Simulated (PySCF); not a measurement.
Here is a job for PySCF.
```python
from pyscf import gto, scf, dft

mol = gto.Mole()
mol.atom = '''
    O     0.077479   -1.166885   -0.937474
    S     0.005136   -0.077356   -0.062148
    O    -1.375528    0.544455    0.077225
    O     0.888487    1.103849   -0.431946
    O     0.402788   -0.379413    1.374147
    H    -1.934777    0.664856   -0.698823
    H     1.784693    0.957702   -0.755930
    H     0.122088   -1.200906    1.793508
'''
mol.basis = 'sto-3g'
mol.charge = 1
mol.spin = 0
mol.verbose = 4
mol.build()

mf = dft.RKS(mol)
mf.xc = 'pbe'
mf.kernel()
mf.analyze()
```

Problem. What HOMO energy does PBE/STO-3G (PySCF) give?

Solution. -10.59 eV

Problem. Estimate the nuclear repulsion energy that PBE/STO-3G returns for this input.

Solution. 304.0580 Eh

Problem. Give the HOMO-LUMO gap at the level PBE/STO-3G.

Solution. 6.10 eV

Problem. What number of basis functions does PBE/STO-3G give?

Solution. 32

Problem. What total energy does PBE/STO-3G give?

Solution. -691.1542 Eh
